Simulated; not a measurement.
Isolated molecules relaxed with PBE0-D4/def2-TZVP; ΔE leaves out vibrations. CCSD(T)/CBS is the MP2 limit (def2-TZVPP, def2-QZVPP) plus CCSD(T) − MP2 in def2-TZVPP, frozen cores. DFT in def2-TZVPP. B3LYP here is the variant with VWN-RPA as its local correlation; programs differ in this. Each species was taken in one conformer, which may not be the lowest.

Consider the redistribution: `BC[SiH2]CC` + `F[SiH](F)[AlH2]` → `BC[SiH2]F` + `CC[SiH](F)[AlH2]`.

**Question.** Is it downhill or uphill in electronic energy at CCSD(T)/CBS, and by how much? (Estimate.)

**Answer.** The program gave: Uphill: ΔE = +9.3 kJ/mol.

**Question.** What do these levels give: PBE-D4, r2SCAN-D4, B3LYP-D4, B2PLYP, r2SCAN, PBE0, HF/def2-TZVPP, MP2/def2-TZVPP, SCS-MP2/def2-TZVPP, CCSD/def2-TZVPP, SCS-MP2/def2-QZVPP, CCSD/CBS(def2)? (Estimate.)

**Answer.** The calculation gave: PBE-D4 10.1, r2SCAN-D4 7.9, B3LYP-D4 9.6, B2PLYP 7.1, r2SCAN 6.9, PBE0 6.6, HF/def2-TZVPP 2.3, MP2/def2-TZVPP 10.4, SCS-MP2/def2-TZVPP 8.9, CCSD/def2-TZVPP 8.4, SCS-MP2/def2-QZVPP 8.9, CCSD/CBS(def2) 8.2 kJ/mol.

Largest T1 diagnostic among the species: 0.012.

The D4 term adds +4.3 kJ/mol with B3LYP and +2.5 kJ/mol with PBE0; it sums over pairs of atoms, weighted by their polarisabilities, and B3LYP, whose exchange is more repulsive, gets the larger term. In def2-TZVPP, CCSD(T) changes the Hartree–Fock value by +7.1 kJ/mol (the triples alone add +1.0 kJ/mol) and MP2 changes it by +8.1 kJ/mol.

Wall times of runs on species here (7 to 16 atoms): PBE-D4/def2-TZVPP single point (4 runs), 2.6 to 6.6 s each on 2 to 4 threads; r2SCAN-D4/def2-TZVPP single point (4 runs), 4.7 to 10 s each on 2 to 4 threads; PBE0-D4/def2-TZVP relaxation (4 runs), 22 s to 4.6 min each on 2 to 4 threads; PBE0-D4/def2-TZVP vibrational analysis (2 runs), 1.7 to 3.3 min each on 2 threads. They ran on various Arm Neoverse and Intel Xeon processors. The hosts were shared, and the program was a development build.
